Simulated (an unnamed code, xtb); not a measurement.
One start relaxed at several levels (xtb for GFN2-xTB, else the unnamed code in def2-TZVP with def2 ECPs; the unnamed code runs restricted): Pb2Br2, start arrangement: both ligands on one centre, atom Pb1.

```xyz
4

Pb    -0.0201    -0.0426    -0.0448
Pb     0.8823     1.8702     1.9685
Br    -0.5527     0.7809    -2.5174
Br    -0.3095    -2.6085     0.5937
```
Charge 0, spin multiplicity 1.

Bonds are judged by distance (1.2 times the sum of covalent radii, 1.32 for bridging hydrogen, 1.5 where pieces are held stiffly; atoms across a flat four-ring of two O, N, S or halogen bridges, and doubly bridged s-block atoms, are not joined).

```
level                                                       first stationary point  lowering from it (kcal/mol)                                                                                                  final structure  point group  Br–Pb bonds (Å)  Pb–Pb bonds (Å)  lowest mode (cm⁻¹)  rough cost (core-s, shared machine)
-----------  ---------------------------------------------------------------------  ---------------------------  ---------------------------------------------------------------------------------------------------------------  -----------  ---------------  ---------------  ------------------  -----------------------------------
GFN2-xTB               not proven a minimum (small imaginary modes left: 10i cm⁻¹)                          0.0  network as at the start; planar, 3 bonds (2 Br with 1 neighbour, 1 Pb with 1 neighbour, 1 Pb with 3 neighbours)          C2v            2.627            2.692                 10i                                    -
PBE0-D3(BJ)  very flat minimum (lowest mode 10 cm⁻¹; its symmetry is not resolved)                          0.0  network as at the start; planar, 3 bonds (2 Br with 1 neighbour, 1 Pb with 1 neighbour, 1 Pb with 3 neighbours)          C2v              ___              ___                  10                                  300
```

Question: Estimate the withheld PBE0-D3(BJ) entries.

Answer: 
- PBE0-D3(BJ), Br–Pb bonds (Å): 2.584
- PBE0-D3(BJ), Pb–Pb bonds (Å): 2.843

Spin–orbit coupling is left out, which matters for heavy atoms.
GFN2-xTB: Another start of this set ends 47.3 kcal/mol lower at this level (three-dimensional, 5 bonds (2 Br with 2 neighbours, 2 Pb with 3 neighbours); C2v).
PBE0-D3(BJ): Another start of this set ends 48.2 kcal/mol lower at this level (three-dimensional, 5 bonds (2 Br with 2 neighbours, 2 Pb with 3 neighbours); C2v).
